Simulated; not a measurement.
Q: The mean radii <r> (bohr) of the occupied orbitals of an atom or ion are listed with their occupations. All-electron calculation, scalar-relativistic Kohn-Sham, PBE, spin-polarised, spherical densities, point nucleus. Program: a radial shooting solver on a logarithmic mesh with Libxc functionals.

orbital  occ.      <r>
1s up       1  0.01528
1s down     1  0.01528
2s up       1  0.06427
2s down     1  0.06427
2p up       3  0.05883
2p down     3  0.05883
3s up       1   0.1659
3s down     1   0.1659
3p up       3   0.1685
3p down     3   0.1685
3d up       5   0.1528
3d down     5   0.1528
4s up       1   0.3632
4s down     1   0.3632
4p up       3   0.3884
4p down     3   0.3884
4d up       5   0.4064
4d down     5   0.4063
4f up       7   0.4177
4f down     7   0.4176
5s up       1   0.7882
5s down     1   0.7880
5p up       3   0.8946
5p down     3   0.8926
5d up       5    1.117
5d down     5    1.103
6s up       1    1.840
6p up       3    2.220

Name the element and its charge. Open shells, if any, are filled with parallel spins first.

A: Z = 85, astatine, charge +3: At3+ in [Xe] 4f14 5d10 6s1 6p3. The 1s radius gives Z: for a bare nucleus <r> = (2 gamma + 1)/(2Z) with gamma = sqrt(1 - (Z/c)^2), 0.01511 bohr for Z = 85, and screening makes it slightly larger (0.01528 here). The occupations add up to 82, and the charge is Z minus that.

Timing: the calculation behind this took 0.42 s of wall time on one thread (processor not recorded).
